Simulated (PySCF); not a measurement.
## Vertical ionisation of several complexes

Computed with PySCF 2.14.0, PBE0, def2-SVP on the ligands and scalar-relativistic core potentials on the metal (def2; Stuttgart 1997 for actinides; CRENBL for Ra), no spin-orbit coupling, vacuum. One electron is taken off at the relaxed geometry; the lower of the one or two spin states computed is given. Charges are Mulliken's.

The compounds:

```
    compound    state  point group  M–first ligand (Å)
  [Hf(Cp)]3+  singlet          C5v               2.382
[La(H2O)2]3+  singlet           C1               2.370
[Ac(H2O)3]3+  singlet           D3               2.482
 [Bi(HCN)]3+  singlet          C∞v               2.177
[La(NH3)3]3+  singlet           C3               2.559
 [Lu(PH3)]3+  singlet          C3v               2.852
```

(1) Order them by vertical ionisation energy, lowest first.
A. [Bi(HCN)]3+
B. [La(H2O)2]3+
C. [La(NH3)3]3+
D. [Hf(Cp)]3+
E. [Ac(H2O)3]3+
F. [Lu(PH3)]3+

(2) What are the other results?

One start shape was tried for each compound. Distances are means of the shortest metal–ligand contacts. Open shells may have lower solutions than those found. Not shown here to be minima: [Ac(H2O)3]3+, [La(NH3)3]3+. Ligands: Cp cyclopentadienyl. Where the spin on M lies well between 0 and 1 the hole is shared, which such functionals overdo.

Results:

(1) C (25.79 eV), E (26.26 eV), D (26.48 eV), F (27.32 eV), B (28.12 eV), A (31.08 eV).

(2) 
```csv
compound,ionisation energy (eV),−ε(HOMO) (eV),state after,change of charge on M (e),spin on M after (e)
[Hf(Cp)]3+,26.48,24.27,doublet,0.27,0.34
[La(H2O)2]3+,28.12,25.73,doublet,0.23,-0.04
[Ac(H2O)3]3+,26.26,24.24,doublet,0.19,-0.05
[Bi(HCN)]3+,31.08,28.51,doublet,0.31,-0.02
[La(NH3)3]3+,25.79,23.78,doublet,0.17,0.04
[Lu(PH3)]3+,27.32,24.89,doublet,0.50,0.34
```

Timing: 18 timed runs behind this (inputs of 4 to 13 atoms) took 2 s to 3.5 min of wall time each (median 15 s), on 2 to 4 threads of various AMD EPYC, Arm Neoverse and Intel Xeon processors. The hosts were shared with other jobs, which can slow a run.
